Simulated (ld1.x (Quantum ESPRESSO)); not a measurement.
PBEsol TM semilocal dataset for Fm, scalar-relativistic all-electron reference.

- Element: fermium (Fm)
- Generator: ld1.x (Quantum ESPRESSO) 7.5
- Type: norm-conserving Troullier–Martins (semilocal form)
- Functional: PBEsol
- Relativity: scalar-relativistic
- Frozen core: [Xe] 4f14 5d10
- Valence charge: 22
- Reference configuration: 5f11 6s2 6p6 6d1 7s2 7p0
- Partial waves: 6s (bound): rc 1.25 bohr; 6d (bound): rc 3.95 bohr; 5f (bound): rc 1.15 bohr; 6p (bound): rc 2.55 bohr
- Local potential: the p channel
- Core correction: none

Occupied shells without a wave of their own: 7s. They enter only through the test configuration that unscreens the potential.

Poles of the logarithmic derivatives, all-electron (AE) and pseudo (PS). s: poles at -4.7, 0.0, 3.0 (AE) and -4.7, 0.0, 3.0 (PS) Ry. p: poles at -2.1, 0.9, 4.3 (AE) and -2.1, 0.8, 3.6 (PS) Ry. d: poles at 0.1, 2.3 (AE) and 0.1, 2.4 (PS) Ry. f: poles at -0.7, 1.7, 4.5 (AE) and -0.7, 1.7, 4.5 (PS) Ry. Test radius 4.32 bohr.

* Cutoffs needed: 180 Ry and 260 Ry (the cutoffs (Ry, on a coarse ladder) from which the occupation-weighted sum of valence levels, in a spherical-Bessel basis at the reference potential, stays within 10 and 1 mRy of its value at 400 Ry)
* Ghost test: no extra level below or beside the all-electron valence levels (s, d, f, p tested); the semilocal form is local in each channel, so this says nothing of the separable form that plane-wave codes build from it (spherical-Bessel basis up to 400 Ry, 20 bohr box)
* Configuration tests: 1 of 7 tests not solved or not reliable; not counted: 5f12 6s2 6p6 6d0 7s0 7p2 (an occupied level unbound or not found, printed error -7.9 eV)

Run time: the run behind this needed 11 s of wall time on one thread (processor not recorded).
